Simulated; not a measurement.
Compare A (`CB(C)CO`) with its isomer B (`CC(C)BO`).

Computed with an electronic-structure code on PBE0-D4/def2-TZVP structures; ΔE is electronic, products minus reactants. CCSD(T)/CBS is the MP2 limit (def2-TZVPP, def2-QZVPP) plus CCSD(T) − MP2 in def2-TZVPP, frozen cores. Functionals use def2-TZVPP. Each species was taken in one conformer, which may not be the lowest.

Q: Which isomer does CCSD(T)/CBS put lower? Give the gap. (Estimate.)

A: The calculation gave: B, by 134.1 kJ/mol.

Q: Give E(B) − E(A) in kJ/mol with CCSD(T)/def2-TZVPP, CCSD/def2-TZVPP, HF/def2-TZVPP, r2SCAN-D4, PBE-D4, MP2/def2-TZVPP, ωB97M-V. (An estimate is asked.)

A: The calculation gave: CCSD(T)/def2-TZVPP -136.4, CCSD/def2-TZVPP -135.6, HF/def2-TZVPP -134.8, r2SCAN-D4 -122.7, PBE-D4 -120.9, MP2/def2-TZVPP -141.9, ωB97M-V -127.6. None reverses the order clearly.

Largest T1 diagnostic: 0.011.

From PBE to PBE0 (25 % exact exchange), in def2-TZVPP and without D4, E(B) − E(A) moves by −3.1 kJ/mol.

Wall-clock times of runs on species here (14 atoms): PBE-D4/def2-TZVPP single point (2 runs), 2.9 to 4.4 s each; CCSD(T)/def2-TZVPP single point (2 runs), 4.3 to 6.5 min each. They ran on 4 threads of Arm Neoverse N1 or Arm Neoverse V1. The hosts were shared, and the program was a development build.
